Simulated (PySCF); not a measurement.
C6H9N3.
Bonds: C1–C2, C2–C3, C3–C4 (aromatic), C4–N5 (aromatic), N5–N6 (aromatic), N6–N7 (aromatic), N7–C8 (aromatic), C8–C9, C3–C8 (aromatic). Hydrogens: H10, H11, H12 on C1; H13, H14 on C2; H15 on C4; H16, H17, H18 on C9.

NICS is the negative of the GIAO shielding at a point without a nucleus: at the ring centre (0) and 1 Å above and below it (1); zz is the component along the ring normal. Level: GIAO PBE0/pcSseg-1 (PySCF, non-relativistic, gas phase) on the GFN2-xTB geometry, one conformer.

Ring bond lengths (Å), with Mayer bond orders in brackets: C3–C4 1.391 (1.37), C4–N5 1.325 (1.42), N5–N6 1.290 (1.37), N6–N7 1.288 (1.38), N7–C8 1.331 (1.40), C8–C3 1.402 (1.25).

Task: What do the NICS probes read (ppm)?

Result: 
```csv
ring,type,NICS(0),"NICS(1), two faces","NICS(1)zz, two faces",rms pucker (Å),"centre to ring atoms, mean (Å)"
C3–C4–N5–N6–N7–C8,6-membered ring with 3 N; formal bonds all aromatic,-4.4,-11.5 / -11.4,-27.5 / -27.0,0.00,1.34
```

Task: What can be read from them?

Result: 
- C3–C4–N5–N6–N7–C8: mean NICS(1)zz -27.3 ppm, shielded. The ring is flat and has no four-coordinate atom; by the NICS criterion it is aromatic. NICS(0) lies 7 ppm above the mean NICS(1).

Task: And the bond-length index? HOMA takes Krygowski's 1993 parameters.

Result: 
- C3–C4–N5–N6–N7–C8: HOMA 0.97; the largest term is that of N6–N7, α(R − Ropt)² = 0.06. The geometric and the magnetic index point the same way.

Task: List the ring angles and the Hirshfeld charges of the ring atoms.

Result: 
- C3–C4–N5–N6–N7–C8: C3 114.0° (+0.013 e), C4 122.3° (+0.019 e), N5 119.9° (-0.115 e), N6 122.2° (-0.051 e), N7 121.6° (-0.108 e), C8 120.0° (+0.075 e); sum 720.0° against 720° for a flat convex ring.

The values belong to the conformer `[CH3:1][CH2:2][c:3]1[cH:4][n:5][n:6][n:7][c:8]1[CH3:9]`: C1–C2–C3–C4 88°.

Run time: the PBE0/pcSseg-1 NMR shielding run behind this (18 atoms in its input) needed 37 s on one thread of Arm Neoverse V1, with a peak memory of 0.87 GiB. The host was shared, so the time is rough.
